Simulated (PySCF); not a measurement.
What does the PBE0-D3(BJ)/def2-SVP structure of `C#[N+][B@H-](Br)C#N` look like in three dimensions?

```xyz
8
C2H2BBrN2 angstrom
C      1.9365   -0.2780   -0.3827
N      0.8610   -0.1753   -0.0055
B     -0.6004   -0.0735    0.5258
Br    -1.2925   -1.9500    0.5448
C     -1.3706    0.8732   -0.4615
N     -1.9325    1.5879   -1.1808
H      2.9529   -0.3859   -0.7381
H     -0.4995    0.3822    1.6453
```

Any rigid rotation of these coordinates is as good. Atoms count from 1 in this order. B3 (four-coordinate boron) is distorted tetrahedral (angles from 105.1° to 113.7°).

Bonds between heavy atoms (Å): C1≡N2 1.144, N2–B3 1.558, B3–Br4 2.000, B3–C5 1.570, C5≡N6 1.159.

The calculation used PBE0-D3(BJ)/def2-SVP geometry optimisation, gas phase (PySCF 2.14.0).

Point group: C1 (no symmetry element, even within 0.4 Å). Whether it is a minimum is left open (no frequencies).

Time and hardware: the PBE0-D3(BJ)/def2-SVP geometry optimisation behind this (8 atoms in its input) took 51 s on one thread of Arm Neoverse N1, with a peak memory of 0.45 GiB. The host was shared, so the time is rough.
